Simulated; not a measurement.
Species of one formula, C₁₅H₂₁O₉Sm (sextet), each relaxed with r2SCAN-D4/def2-SVP.

In the def2 sets Sm takes a core potential; there is no spin–orbit coupling. Correlated methods freeze 28 core orbitals; core or outer-core shells of Sm are correlated, in sets that lack core-valence functions. Single mean-field runs in def2-SVP, def2-TZVP are fitted with def2-universal-jkfit. With an open 4f shell the SCF may have ended on a state above the lowest.

Other spin states weren't relaxed.

A: mer-Sm(maa)3 (C15H21O9Sm)

| atom | x (Å) | y (Å) | z (Å) |
| --- | --- | --- | --- |
| C1 | 1.938 | -2.612 | 0.488 |
| C2 | 2.061 | -4.019 | 1.015 |
| C3 | 3.067 | -1.973 | -0.033 |
| C4 | 3.035 | -0.653 | -0.550 |
| C5 | 4.230 | 1.107 | -1.559 |
| C6 | -2.538 | -0.210 | 2.434 |
| C7 | -3.922 | -0.715 | 2.745 |
| C8 | -1.827 | 0.504 | 3.402 |
| C9 | -0.524 | 1.016 | 3.172 |
| C10 | 1.312 | 2.212 | 4.031 |
| C11 | -1.437 | 2.200 | -2.067 |
| C12 | -1.717 | 3.672 | -2.227 |
| C13 | -1.761 | 1.322 | -3.105 |
| C14 | -1.534 | -0.076 | -3.034 |
| C15 | -1.701 | -2.164 | -4.110 |
| O16 | 0.770 | -2.092 | 0.561 |
| O17 | 4.214 | -0.213 | -1.022 |
| O18 | 2.038 | 0.111 | -0.606 |
| O19 | -2.095 | -0.478 | 1.262 |
| O20 | 0.004 | 1.677 | 4.215 |
| O21 | 0.154 | 0.910 | 2.119 |
| O22 | -0.908 | 1.852 | -0.953 |
| O23 | -1.909 | -0.755 | -4.131 |
| O24 | -1.027 | -0.712 | -2.074 |
| Sm25 | -0.216 | -0.091 | 0.037 |
| H26 | 1.772 | -4.030 | 2.078 |
| H27 | 1.343 | -4.666 | 0.487 |
| H28 | 3.074 | -4.430 | 0.908 |
| H29 | 4.024 | -2.494 | -0.061 |
| H30 | 5.263 | 1.285 | -1.882 |
| H31 | 3.935 | 1.846 | -0.800 |
| H32 | 3.544 | 1.193 | -2.416 |
| H33 | -4.633 | -0.283 | 2.022 |
| H34 | -3.948 | -1.807 | 2.600 |
| H35 | -4.246 | -0.472 | 3.766 |
| H36 | -2.270 | 0.691 | 4.380 |
| H37 | 1.566 | 2.711 | 4.974 |
| H38 | 1.330 | 2.934 | 3.201 |
| H39 | 2.038 | 1.413 | 3.815 |
| H40 | -2.397 | 3.997 | -1.423 |
| H41 | -0.779 | 4.234 | -2.090 |
| H42 | -2.156 | 3.922 | -3.201 |
| H43 | -2.211 | 1.704 | -4.021 |
| H44 | -2.070 | -2.535 | -5.073 |
| H45 | -2.255 | -2.632 | -3.282 |
| H46 | -0.633 | -2.403 | -3.994 |

B: fac-Sm(maa)3 (C₁₅H₂₁O₉Sm)

Cartesian coordinates in Å:
```
C 3.2571 -1.2455 0.7505
C 4.5122 -1.1854 1.5812
C 3.2216 -2.0612 -0.3847
C 2.0784 -2.1788 -1.2155
C 1.1010 -3.1864 -3.1054
C -0.1330 3.0586 1.6675
C -0.5058 3.8629 2.8852
C 0.2152 3.7156 0.4842
C 0.5839 3.0220 -0.6967
C 1.2956 3.1679 -2.9361
C -2.1986 -2.0945 1.7686
C -2.4435 -3.1627 2.8016
C -3.2380 -1.7032 0.9199
C -3.0854 -0.7052 -0.0772
C -4.1023 0.5427 -1.7950
O 2.2840 -0.5202 1.1605
O 2.2276 -3.0260 -2.2486
O 0.9793 -1.5834 -1.0757
O -0.1624 1.7860 1.8075
O 0.9104 3.8191 -1.7292
O 0.6321 1.7761 -0.8564
O -1.0155 -1.6035 1.7412
O -4.2014 -0.4570 -0.7852
O -2.0426 -0.0583 -0.3508
Sm 0.1426 -0.0659 0.5108
H 4.8648 -0.1418 1.6237
H 4.2721 -1.4785 2.6163
H 5.3140 -1.8281 1.1939
H 4.0962 -2.6516 -0.6581
H 1.4094 -3.9062 -3.8730
H 0.8201 -2.2296 -3.5715
H 0.2331 -3.5716 -2.5485
H -1.5250 3.5856 3.2008
H 0.1661 3.5903 3.7154
H -0.4572 4.9466 2.7136
H 0.2242 4.8049 0.4459
H 1.5176 3.9698 -3.6505
H 0.4829 2.5312 -3.3179
H 2.1864 2.5405 -2.7790
H -1.7363 -3.9916 2.6359
H -2.2204 -2.7543 3.8006
H -3.4713 -3.5487 2.7845
H -4.2207 -2.1659 1.0118
H -5.0980 0.6072 -2.2501
H -3.3543 0.2646 -2.5534
H -3.8162 1.5137 -1.3627
```

**Question.** Estimate which lies lowest at each level, and how far above it the others are (kJ/mol).

**Answer.** 
| level | A | B |
| --- | --- | --- |
| HF/def2-SVP | 0.0 | 0.8 |
| PBE-D4/def2-SVP | 0.0 | 0.9 |
| PBE-D4/def2-TZVP | 0.0 | 0.6 |
| r2SCAN-D4/def2-TZVP | 0.1 | 0.0 |
| PBE0-D4/def2-SVP | 0.0 | 0.0 |
| PBE0-D4/def2-TZVP | 0.3 | 0.0 |
| ωB97X-V/def2-TZVP | 0.5 | 0.0 |
| MP2/def2-SVP | 0.0 | 0.1 |
Point groups (tolerance 0.1 Å): A not assigned, B not assigned. A and B have the same bonds, so they are conformers or stereoisomers.

Wall time of the runs with 46 atoms in the input: PBE-D4/def2-SVP single point (2 runs), 28 to 31 s each; r2SCAN-D4/def2-TZVP single point (2 runs), 44 to 53 s each; PBE-D4/def2-TZVP single point (2 runs), 45 to 52 s each; PBE0-D4/def2-SVP single point (2 runs), 45 to 52 s each; MP2/def2-SVP single point (2 runs), 61 to 64 s each; PBE0-D4/def2-TZVP single point (2 runs), 57 to 69 s each; wB97X-V/def2-TZVP single point (2 runs), 1.7 to 1.9 min each. They ran on one NVIDIA H100 GPU, with 5 threads of AMD EPYC 7R13. Launch command: `dft run in.yaml --threads 5 --pin off --events-out ev --progress --plain --max-ram 66560MiB --backend cuda --devices 0, --max-vram 37GiB`. Each time covers all that its run computed. The hosts and some GPUs were shared, so the times are rough. The program was a development build.
